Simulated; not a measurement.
The protactinium ion Pa2+ inside a hard spherical wall (all orbitals vanish at R), configuration held at [Rn] 5f2 6d1 and not refilled when levels cross. All-electron calculation, scalar-relativistic Kohn-Sham, LDA (Slater exchange, VWN5 correlation), spin-unpolarised, spherical densities, point nucleus. Program: a radial shooting solver on a logarithmic mesh with Libxc functionals. Eigenvalues in eV, with the zero of energy where the potential of the charges vanishes at infinity; a dash marks a level that is unbound or too diffuse for the functional's potential to be trusted. A positive occupied level is held by the wall or, in an anion where self-interaction has pushed it up, behind a barrier. The pressure on the wall is -dE/dV.

R (bohr)	E (hartree)	kinetic (hartree)	e(6s)	e(6p)	e(5f)	e(7s, empty)	e(6d)	e(7p, empty)	pressure (GPa)
free	-27191.6021	31866.363	-58.868	-35.403	-15.324	-14.872	-14.215	-10.038	0
20	-27191.6021	31866.363	-58.868	-35.403	-15.324	-14.872	-14.215	-10.038	< 0.0001
12	-27191.6021	31866.363	-58.868	-35.403	-15.324	-14.872	-14.215	-10.035	< 0.0001
8	-27191.6016	31866.368	-58.842	-35.379	-15.299	-14.812	-14.185	-9.718	0.0261
7	-27191.6000	31866.382	-58.775	-35.318	-15.231	-14.630	-14.096	-9.124	0.154
6	-27191.5925	31866.435	-58.570	-35.131	-15.020	-13.969	-13.787	-7.516	0.932
4	-27191.3579	31867.886	-55.916	-32.543	-12.006	-3.366	-8.828	10.083	65.7
2.5	-27186.1573	31892.956	-34.374	-5.301	11.865	83.685	34.505	119.74	4720
2	-27173.1029	31946.247	3.878	45.069	45.101	213.41	104.18	268.87	28100
1.5	-27115.4669	32151.637	149.85	224.97	141.79	593.52	320.54	686.34	245000

Time and hardware: 10 timed runs behind this needed 0.23 to 0.28 s of wall time each (median 0.26 s), on one thread (processor not recorded).
